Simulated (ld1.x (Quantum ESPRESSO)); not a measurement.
## Logarithmic derivatives: Hg, TM

ld1.x (Quantum ESPRESSO) 7.5 input, shortened:

```
&input
   title='Hg', zed=80., rel=2, dft='PBE', iswitch=3,
   config='[Xe] 4f14 5d10 5f-2 6s1 6p1', rel_dist='average'
 /
 &inputp
   pseudotype=2, tm=.true., lloc=1,
   nlcc=.true.
 /
4
6S  1  0   1.00   0.00  2.05  2.05  0.0
5D  3  2  10.00   0.00  1.85  1.85  0.0
5F  4  3  -2.00   0.45  2.40  2.40  0.0
6P  2  1   1.00   0.00  2.80  2.80  0.0
 &test
   configts(1)='5d10 6s1 6p1'
 /
```

Open shells are filled in proportion to 2j + 1 (rel_dist='average').

The phase is arctan(r·u′/u) with u = r·R(r), unwrapped; energies in Ry, scanned from -3 to 5 Ry. A pole is an energy at which the radial function vanishes at the test radius. The pseudo phase is shifted by a multiple of π to meet the all-electron one at the reference energy, and phase errors are pseudo minus all-electron; the curves can meet again beyond the range given. Levels narrower than the energy grid can be missing from the lists of poles.

```tsv
channel	radius (bohr)	reference energy (Ry)	poles, all-electron	poles, pseudo	unbroken range about the reference energy with phases within 0.05 rad	phase error 1 Ry above the reference energy (rad)
s	3.04	-0.62	0.23	0.21, 3.79	below 1.5	-0.006
p1/2	3.04	-0.20	1.20	1.42	not even at the reference energy	+0.066
p3/2	3.04	-0.14	1.65	1.42	not even at the reference energy	-0.045
d3/2	3.04	-0.97	-0.87, 3.64	-0.87, 4.70	below 0.4	+0.024
d5/2	3.04	-0.83	-0.71, 3.78	-0.71, 4.83	below 0.5	+0.026
f5/2	3.04	0.45	2.68	2.81	below 3.3	+0.028
f7/2	3.04	0.45	2.70	2.83	below 3.3	+0.027
```

The potential misses its own reference levels by up to 0.6 eV.

Phases in the f7/2 channel:

```tsv
E (Ry)	all-electron	pseudo
-3.00	1.402	1.402
-2.52	1.390	1.390
-2.04	1.376	1.376
-1.56	1.358	1.358
-1.08	1.333	1.333
-0.60	1.299	1.299
-0.12	1.245	1.245
0.36	1.147	1.147
0.84	0.906	0.907
1.32	-0.038	-0.018
1.80	-1.157	-1.134
2.28	-1.454	-1.433
2.76	-1.585	-1.557
3.24	-1.685	-1.640
3.72	-1.812	-1.718
4.20	-2.118	-1.823
4.68	-3.506	-2.030
```

Cost: the calculation behind this took 3.6 s (wall time) on one thread (processor not recorded).
